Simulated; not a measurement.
Task: Coulomb parameter of the 4d shell of neutral palladium in the model configuration [Kr] 4d9 5p1, as a second difference U = [E(n + 0.25) + E(n - 0.25) - 2 E(n)] / (0.25)^2 with all orbitals relaxed. "Bare": the charge of the atom changes with n. "Screened": the 5p shell takes up the change at fixed total charge, which measures U(4d,4d) + U(5p,5p) - 2 U(4d,5p). All-electron calculation, scalar-relativistic Kohn-Sham, PBE, spin-unpolarised, spherical densities, finite nucleus; Fermi nuclear charge, rms radius 4.5318 fm. Program: a radial shooting solver on a logarithmic mesh with Libxc functionals. Estimate both.

Result: U(bare) = 9.162 eV, U(screened by 5p) = 3.206 eV, against the Slater integral F0(4d,4d) = 16.883 eV with frozen orbitals. The step up makes a negative ion, whose loosely bound charge lowers the bare value.

Timing: 5 timed runs behind this needed 0.12 to 0.13 s of wall time each (median 0.12 s), on one thread (processor not recorded).
